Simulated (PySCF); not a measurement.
C3H6BF3Ge.
SMILES: `FB(F)[C@H]1[CH2][Ge@H]([F])[CH2]1`

Torsions of this conformer, `[F:1][B:2]([F:3])[C@H:4]1[CH2:5][Ge@H:6]([F:7])[CH2:8]1`: F1–B2–C4–C5 126°.

The closed-shell ground state was solved at several levels (PySCF, density fitting, gas phase). The structure is a single GFN2-xTB conformer in the gas phase; no vibrational or solvent corrections. The calculation is non-relativistic and has no spin–orbit coupling, an omission that weighs most on germanium.

| level | basis functions | HOMO (eV) | LUMO (eV) | gap (eV) | dipole (D) |
| --- | --- | --- | --- | --- | --- |
| B3LYP/pcJ-1 (pcSseg-1 on Ge) | 290 | -8.08 | -0.39 | 7.69 | 1.76 |
| CAM-B3LYP/def2-SVPD | 235 | -9.68 | 0.71 | 10.39 | 1.89 |

Task: What might PBE0/pcSseg-1 (190 basis functions) give for the same quantities?

Result: HOMO -8.33 eV, LUMO -0.14 eV, gap 8.19 eV, dipole 1.72 D.

Task: Over all these levels, which gives the widest orbital gap and which the narrowest?

Result: CAM-B3LYP/def2-SVPD (range-separated hybrid) has the widest, 10.39 eV, and B3LYP/pcJ-1 (pcSseg-1 on Ge) (global hybrid, 20 % exact exchange) the narrowest, 7.69 eV. Functional and basis both differ between the two, so the spread mixes both effects.

Task: How far do the dipole and the HOMO energy spread over the levels?

Result: The dipole runs from 1.72 to 1.89 D (mean 1.79 D) and the HOMO from -9.68 to -8.08 eV.

Cost: 3 timed runs behind this (inputs of 14 atoms) took 48 s to 3.3 min of wall time each, on one thread of Arm Neoverse N1. For example: PBE0/pcSseg-1 NMR shielding, 48 s; TDDFT CAM-B3LYP/def2-SVPD, 2 min. The times give a sense of scale, and aren't a controlled comparison. The hosts were shared with other jobs.
